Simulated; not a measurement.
Reactions of CH₄F₂O₂Si (`O[Si](O)(F)CF`).

Computed with an electronic-structure code on PBE0-D4/def2-TZVP structures; ΔE is electronic, products minus reactants. CBS: MP2 limit from def2 TZ/QZ plus the TZ coupled-cluster correction, frozen cores. This one scheme is used for every species, atoms too. DFT in def2-TZVPP. B3LYP here is the variant with VWN-RPA as its local correlation; programs differ in this. No spin–orbit coupling; open shells (•) take unrestricted orbitals. Spin–orbit coupling would lower the free atoms: a little for C, F, O, Si. Elements past krypton have def2 core potentials. Bonds to In, Se are less sure, by a few kJ/mol each and by 10 to 20 or more in all where they break to atoms, as the def2 sets lack core-valence functions. Scalar relativity is left out up to krypton. Each species was taken in one conformer, which may not be the lowest.

| reaction | ωB97X-V (kcal/mol) | B2PLYP (kcal/mol) | B3LYP-D4 (kcal/mol) | PBE-D4 (kcal/mol) | CCSD(T)/CBS(def2) (kcal/mol) |
| --- | --- | --- | --- | --- | --- |
| `O[Si](O)(F)CF` → `[CH]F` + `O[SiH](O)F` | 93.3 | 91.3 | 92.4 | 96.1 | 91.7 |
| `O[Si](O)(F)CF` → C• + 2 F• + 4 H• + 2 O• + Si• | 977.7 | 965.6 | 970.2 | 993.5 | 981.9 |
| `O[Si](O)(F)CF` + `[CH3][InH2]` → `[CH3][InH][CH2]F` + `O[SiH](O)F` | 5.8 | 4.3 | 5.4 | 4.8 | 4.0 |
| `O[Si](O)(F)CF` + `NBC[SiH2]Cl` → `O[Si](O)(F)C[SiH2]Cl` + `NBCF` | -7.3 | -6.7 | -7.4 | -7.0 | -7.3 |
| `O[Si](O)(F)CF` + H₂Se → `O[Si](O)(F)[SeH]` + `CF` | -16.3 | -16.7 | -16.5 | -17.1 | -17.6 |
| `O[Si](O)(F)CF` → `FCF` + `O[Si]O` | 78.9 | 76.1 | 76.0 | 72.9 | 79.6 |
| `O[Si](O)(F)CF` → `[CH2]F`• + `O[Si](O)F`• | 95.2 | 90.1 | 89.9 | 88.6 | 95.4 |
| `O[Si](O)(F)CF` → `OC(F)O[SiH2]F` | 40.0 | 42.2 | 42.0 | 40.0 | 43.8 |
| `O[Si](O)(F)CF` + H₂ → `O[SiH](O)CF` + H–F | 35.1 | 35.3 | 35.6 | 33.4 | 34.6 |
| `O[Si](O)(F)CF` + `CC1(F)C=N1` → `C[Si](O)(O)F` + `FCC1(F)C=N1` | -6.1 | -6.1 | -5.7 | -6.0 | -6.2 |

Largest T1 diagnostic: 0.018, for `[CH]F`.

Wall times of runs on species here (2 to 13 atoms): PBE-D4/def2-TZVPP single point (22 runs), 0.1 to 4.2 s each on 2 to 4 threads, plus one NVIDIA H100 GPU for one of the runs; CCSD(T)/def2-TZVPP single point (22 runs), 0.1 s to 5.5 min each on 2 to 4 threads, plus one NVIDIA H100 GPU for 3 of the runs. They ran on various AMD EPYC, Arm Neoverse and Intel Xeon processors (where recorded). Some hosts and some GPUs were shared with other jobs. The program was a development build.
